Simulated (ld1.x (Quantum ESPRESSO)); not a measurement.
# Scattering properties, TM potential for uranium (U)

```json
{"Element": "U (Z = 92)", "Generator": "ld1.x (Quantum ESPRESSO) 7.5", "Type": "norm-conserving Troullier–Martins (Kleinman–Bylander form)", "Functional": "PW91", "Relativity": "fully relativistic", "Frozen core": "[Xe] 4f14 5d10", "Valence charge": "14", "Reference configuration": "5f2 6s2 6p6 6d2 7s2 7p0", "Partial waves": "6s (bound): rc 2.25 bohr; 6d (bound): rc 3.70 bohr; 5f (bound): rc 1.45 bohr; 6p (bound): rc 1.95 bohr", "Local potential": "the p channel", "Core correction": "Bessel-smoothed model core inside 0.90 bohr"}
```

Open shells are filled in proportion to 2j + 1 (rel_dist='average').

Occupied shells without a wave of their own: 7s. They enter only through the test configuration that unscreens the potential, and ld1.x also counts them in the model core charge.

The phase is arctan(r·u′/u) with u = r·R(r), unwrapped; energies in Ry, scanned from -6 to 5 Ry. A pole is an energy at which the radial function vanishes at the test radius. The pseudo phase is shifted by a multiple of π to meet the all-electron one at the reference energy, and phase errors are pseudo minus all-electron; the curves can meet again beyond the range given. Levels narrower than the energy grid can be missing from the lists of poles. n/a: not evaluated, since a narrow level or a reset projector energy made the automatic matching unsafe.

```tsv
channel	radius (bohr)	reference energy (Ry)	poles, all-electron	poles, pseudo	unbroken range about the reference energy with phases within 0.05 rad	phase error 1 Ry above the reference energy (rad)
s	3.99	-3.71	0.46, 4.52	0.30, 3.64	n/a	n/a
p1/2	3.99	-2.38	-2.36, 1.11	-1.86, 1.36	not even at the reference energy	-3.117
p3/2	3.99	-1.69	-1.66, 1.56	-1.86, 1.36	not even at the reference energy	-0.027
d3/2	3.99	-0.26	-0.00, 2.98	-0.00, 2.87	below 1.1	-0.007
d5/2	3.99	-0.21	0.08, 3.11	0.08, 2.95	below 1.1	-0.008
f5/2	3.99	-0.50	-0.48, 1.96	-0.48, 2.00	below 3.0	+0.007
f7/2	3.99	-0.43	-0.41, 1.99	-0.41, 2.03	below 3.0	+0.009
```

An occupied level of the Bessel-basis test differs from the generator's by 0.60 Ry, so cutoffs and ghosts were not judged. The potential misses its own reference levels by up to 6.7 eV, so it is not fit for use. ld1.x takes every shell without a wave as core, so the model core holds the 7s electrons as well and exchange and correlation see them twice. This cancels in the reference configuration, but the file is broken for other ones, and its errors say nothing about a proper core correction.

Phases in the p1/2 channel:

```
E (Ry)  all-electron   pseudo
 -6.00         1.464   -1.677
 -5.74         1.462   -1.680
 -5.48         1.459   -1.683
 -5.22         1.456   -1.685
 -4.96         1.453   -1.689
 -4.70         1.449   -1.692
 -4.44         1.445   -1.696
 -4.18         1.441   -1.701
 -3.92         1.436   -1.706
 -3.66         1.430   -1.711
 -3.40         1.424   -1.718
 -3.14         1.416   -1.725
 -2.88         1.406   -1.734
 -2.62         1.390   -1.746
 -2.36        -1.619   -1.762
 -2.10        -1.750   -1.798
 -1.84        -1.772   -4.784
 -1.58        -1.795   -4.906
 -1.32        -1.825   -4.942
 -1.06        -1.867   -4.982
 -0.80        -1.935   -5.037
 -0.54        -2.063   -5.129
 -0.28        -2.389   -5.322
 -0.02        -3.409   -5.886
  0.24        -4.250   -7.016
  0.50        -4.512   -7.511
  0.76        -4.626   -7.690
  1.02        -4.695   -7.780
  1.28        -4.745   -7.839
  1.54        -4.789   -7.885
  1.80        -4.834   -7.926
  2.06        -4.890   -7.970
  2.32        -4.972   -8.025
  2.58        -5.131   -8.109
  2.84        -5.582   -8.278
  3.10        -6.802   -8.813
  3.36        -7.410  -10.123
  3.62        -7.600  -10.619
  3.88        -7.689  -10.778
  4.14        -7.741  -10.854
  4.40        -7.777  -10.901
  4.66        -7.803  -10.934
  4.92        -7.825  -10.959
```

Timing: the calculation behind this took 4.3 s of wall time on one thread (processor not recorded).
